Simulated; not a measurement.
Program: an electronic-structure code. Geometries: PBE0-D4/def2-TZVP. ΔE: electronic, gas phase. CBS: MP2 limit from def2 TZ/QZ plus the TZ coupled-cluster correction, frozen cores. Functionals use def2-TZVPP. Elements past krypton have def2 core potentials. For In, Te outer-core shells are correlated without core-valence functions, which leaves a few kJ/mol of doubt a bond. Each species was taken in one conformer, which may not be the lowest.

Consider the formal exchange of groups at the In–N bond: `C[NH][In]([CH3])[F]` + `CNC[TeH]` → `[CH3][In]([F])[TeH]` + `CNCNC`.

**Question.** Is it downhill or uphill in electronic energy at CCSD(T)/CBS, and by how much? (An estimate is asked.)

**Answer.** The program gave: Downhill: ΔE = -24.7 kcal/mol.

**Question.** What do these levels give: PBE-D4, r2SCAN, HF/def2-TZVPP, MP2/def2-TZVPP, SCS-MP2/def2-TZVPP, SCS-MP2/def2-QZVPP? (An estimate is asked.)

**Answer.** Computed: PBE-D4 -26.3, r2SCAN -27.5, HF/def2-TZVPP -31.1, MP2/def2-TZVPP -24.8, SCS-MP2/def2-TZVPP -24.4, SCS-MP2/def2-QZVPP -24.1 kcal/mol.

Largest T1 diagnostic among the species: 0.014.

In def2-TZVPP, CCSD(T) changes the Hartree–Fock value by +6.0 kcal/mol (the triples alone add +0.7 kcal/mol) and MP2 changes it by +6.3 kcal/mol. From PBE to PBE0 (25 % exact exchange), in def2-TZVPP and without D4, ΔE moves by −2.0 kcal/mol.

Wall times of runs on species here (8 to 15 atoms): PBE-D4/def2-TZVPP single point (4 runs), 2.1 to 5.5 s each on 2 to 4 threads; CCSD(T)/def2-TZVPP single point (4 runs), 14 s to 6.6 min each on 2 to 4 threads, plus one NVIDIA H100 GPU for one of the runs. The processor was Intel Xeon Platinum 8488C (where recorded). Some hosts and some GPUs were shared, so the times are rough. The program was a development build.
